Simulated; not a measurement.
Predict a relaxed structure of Au(PMe3)H (C₃H₁₀AuP), charge 0, singlet, at PBE0-D4/def2-SVP.


```tsv
atom	x (Å)	y (Å)	z (Å)
Au1	-0.4966	-0.0646	-2.5899
C2	-0.6982	-1.4317	0.6679
C3	1.7186	0.0316	0.1672
C4	-0.7443	1.4365	0.6068
P5	-0.0543	-0.0065	-0.2800
H6	-0.4587	-1.3469	1.7394
H7	-0.2622	-2.3588	0.2682
H8	-1.7890	-1.4880	0.5405
H9	2.2150	-0.8586	-0.2455
H10	2.1862	0.9194	-0.2827
H11	1.8604	0.0567	1.2589
H12	-0.3390	2.3593	0.1670
H13	-1.8364	1.4515	0.4790
H14	-0.5019	1.4056	1.6805
H15	-0.7996	-0.1055	-4.1774
```
Point group C3v (tolerance 0.1 Å). The metal has 2 neighbours: P 2.35 Å, H 1.62 Å. This is one stationary point.

In the def2 sets Au takes a core potential; there is no spin–orbit coupling. The relaxation made no stability test and no search for a lower SCF solution. No other spin state of charge 0 was run.

The PBE0-D4/def2-SVP relaxation behind this (15 atoms in its input) needed 13 s of wall time on 4 threads of Arm Neoverse V1. The host was shared, and the program was a development build.
